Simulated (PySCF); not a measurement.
Species: `CS/C(=C\C[SiH3])[SiH2]F`. The columns A, B, C and D hold Mulliken, IAO, Hirshfeld and ESP-fitted charges (e) of one PBE0/pcSseg-1 density (PySCF), in a shuffled order. Coordinates in Å (GFN2-xTB); the density's dipole moment is (-1.12, -1.37, -0.40) D.

| atom | x | y | z | A | B | C | D |
| --- | --- | --- | --- | --- | --- | --- | --- |
| C1 | -2.596 | -1.521 | 0.123 | -0.519 | -0.117 | -0.508 | -0.410 |
| S2 | -0.796 | -1.393 | 0.335 | -0.078 | +0.026 | +0.132 | +0.032 |
| C3 | -0.464 | 0.276 | -0.193 | -0.225 | -0.133 | -0.444 | -0.563 |
| C4 | 0.757 | 0.571 | -0.661 | -0.097 | -0.044 | -0.125 | -0.125 |
| C5 | 1.890 | -0.367 | -0.784 | -0.293 | -0.157 | -0.540 | -0.470 |
| Si6 | 3.028 | -0.222 | 0.748 | +0.446 | +0.319 | +0.615 | +0.510 |
| Si7 | -1.772 | 1.600 | 0.052 | +0.669 | +0.408 | +1.086 | +0.978 |
| F8 | -1.057 | 2.998 | -0.306 | -0.322 | -0.200 | -0.540 | -0.433 |
| H9 | -3.109 | -0.875 | 0.828 | +0.160 | +0.045 | +0.151 | +0.160 |
| H10 | -2.845 | -2.559 | 0.322 | +0.235 | +0.059 | +0.176 | +0.163 |
| H11 | -2.862 | -1.266 | -0.898 | +0.185 | +0.047 | +0.161 | +0.161 |
| H12 | 0.956 | 1.597 | -0.939 | +0.150 | +0.045 | +0.157 | +0.116 |
| H13 | 1.520 | -1.391 | -0.856 | +0.103 | +0.031 | +0.160 | +0.173 |
| H14 | 2.467 | -0.141 | -1.682 | +0.126 | +0.050 | +0.160 | +0.161 |
| H15 | 2.257 | -0.519 | 1.952 | -0.102 | -0.075 | -0.110 | -0.065 |
| H16 | 3.554 | 1.144 | 0.808 | -0.108 | -0.077 | -0.119 | -0.081 |
| H17 | 4.132 | -1.172 | 0.590 | -0.116 | -0.077 | -0.119 | -0.088 |
| H18 | -2.187 | 1.729 | 1.442 | -0.102 | -0.074 | -0.145 | -0.104 |
| H19 | -2.883 | 1.520 | -0.889 | -0.114 | -0.076 | -0.149 | -0.114 |

Problem. Which column most likely holds the ESP-fitted charges?

Solution. A. Σ q r misses the density's dipole by 0.03 D (A), 0.84 D (B), 2.09 D (D), 2.38 D (C). Charges fitted to the outside potential are the only set here that is tied to the molecule's multipoles.

Problem. And the Hirshfeld charges?

Solution. B. The mean sizes are 0.108 e (B), 0.218 e (A), 0.258 e (D), 0.295 e (C), and Hirshfeld charges are commonly the smallest of these schemes.

As computed, A = ESP-fitted, B = Hirshfeld, C = IAO, D = Mulliken. Hydrogens on carbon: ESP-fitted +0.10 to +0.24, Hirshfeld +0.03 to +0.06, IAO +0.15 to +0.18, Mulliken +0.12 to +0.17 e.

The ESP scheme fits charges at the nuclei, held to the total charge, to the electrostatic potential on points at 1.4 to 2.0 times the van der Waals radii. The Mulliken scheme gives each basis function's population to the atom it is centred on and halves the overlap population of two atoms between them.

The structure is a single GFN2-xTB conformer in the gas phase; no vibrational or solvent corrections.

These values come from a run that also computed NMR shieldings. Time: 79 s of wall time; peak memory 0.94 GiB. Hardware: an Arm Neoverse N1 with one thread, shared host.

Conformer computed: `[CH3:1][S:2]/[C:3](=[CH:4]\[CH2:5][SiH3:6])[SiH2:7][F:8]`: C1–S2–C3–C4 -154°, C3–C4–C5–Si6 -96°, S2–C3–Si7–F8 171°.
